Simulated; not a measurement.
Polarisabilities and homonuclear dispersion coefficients (atomic units). All-electron calculation, scalar-relativistic Kohn-Sham, LDA (Slater exchange, Perdew-Wang correlation), spin-unpolarised, spherical densities, finite nucleus; Fermi nuclear charge, rms radius of each element as measured or else 0.836 A^(1/3) + 0.57 fm. Program: a radial shooting solver on a logarithmic mesh with Libxc functionals. Response by self-consistent Sternheimer equations with the Hartree and adiabatic LDA kernel, the relativistic mass of each level held fixed and spin-orbit coupling left out. For heavy and open-shell atoms this level of theory can miss by tens of per cent. "Uncoupled" leaves out the induced potential. Quadrupole and octupole values are given only where no p, d or f shell is open.

[
 {"species": "Ra3+", "configuration": "[Hg] 6p5", "alpha1 (bohr^3)": "10.49", "alpha1, uncoupled": "17.58", "alpha2 (bohr^5)": "-", "alpha3 (bohr^7)": "-", "C6": "81.64", "C8": "-"},
 {"species": "P3+", "configuration": "[Ne] 3s2", "alpha1 (bohr^3)": "6.412", "alpha1, uncoupled": "10.83", "alpha2 (bohr^5)": "13.42", "alpha3 (bohr^7)": "45.30", "C6": "15.84", "C8": "213.8"},
 {"species": "Au3+", "configuration": "[Xe] 4f14 5d8", "alpha1 (bohr^3)": "6.132", "alpha1, uncoupled": "9.685", "alpha2 (bohr^5)": "-", "alpha3 (bohr^7)": "-", "C6": "35.90", "C8": "-"},
 {"species": "Cr+", "configuration": "[Ar] 3d5", "alpha1 (bohr^3)": "17.03", "alpha1, uncoupled": "22.15", "alpha2 (bohr^5)": "-", "alpha3 (bohr^7)": "-", "C6": "65.36", "C8": "-"},
 {"species": "Bk3+", "configuration": "[Rn] 5f8", "alpha1 (bohr^3)": "8.165", "alpha1, uncoupled": "18.00", "alpha2 (bohr^5)": "-", "alpha3 (bohr^7)": "-", "C6": "58.25", "C8": "-"},
 {"species": "Sg2+", "configuration": "[Rn] 5f14 6d3 7s1", "alpha1 (bohr^3)": "21.44", "alpha1, uncoupled": "36.44", "alpha2 (bohr^5)": "-", "alpha3 (bohr^7)": "-", "C6": "180.3", "C8": "-"}
]

Run times: 6 timed runs behind this needed 0.16 to 1.1 s of wall time each (median 0.73 s), on one thread (processor not recorded).
